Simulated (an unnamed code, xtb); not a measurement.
One start relaxed at several levels (xtb for GFN2-xTB, else the unnamed code in def2-TZVP with def2 ECPs; the unnamed code runs unrestricted): GeI3 (intended: SMILES [I][Ge]([I])[I]), every atom displaced at random, sigma 0.30 A.

```xyz
4

I      1.2508     1.7045    -1.9511
Ge     0.2793     0.5416     0.6283
I      1.4205    -1.9783     0.5650
I     -2.9507    -0.2678     0.7578
```
Charge 0, spin multiplicity 2.

Bonds are judged by distance (1.2 times the sum of covalent radii, 1.32 for bridging hydrogen, 1.5 where pieces are held stiffly; atoms across a flat four-ring of two O, N, S or halogen bridges, and doubly bridged s-block atoms, are not joined).

The multiplicity alone is fixed; the levels may sit in different spatial states.

| level | first stationary point | lowering from it (kcal/mol) | final structure | point group | Ge–I bonds (Å) | lowest mode (cm⁻¹) | rough cost (core-s, shared machine) |
|---|---|---|---|---|---|---|---|
| GFN2-xTB | minimum | 0.0 | same bonds | C3v | 2.611 | 53 | - |
| PBE | minimum | 0.0 | same bonds | C3v | 2.570 | 53 | 400 |
| PBE0 | minimum | 0.0 | same bonds | C3v | 2.533 | 58 | 800 |

Spin–orbit coupling is left out, which matters for heavy atoms.
GFN2-xTB: This xTB method has no spin polarisation; the multiplicity only sets the occupations.
PBE: At the end point <S²> = 0.75.
PBE0: At the end point <S²> = 0.76.
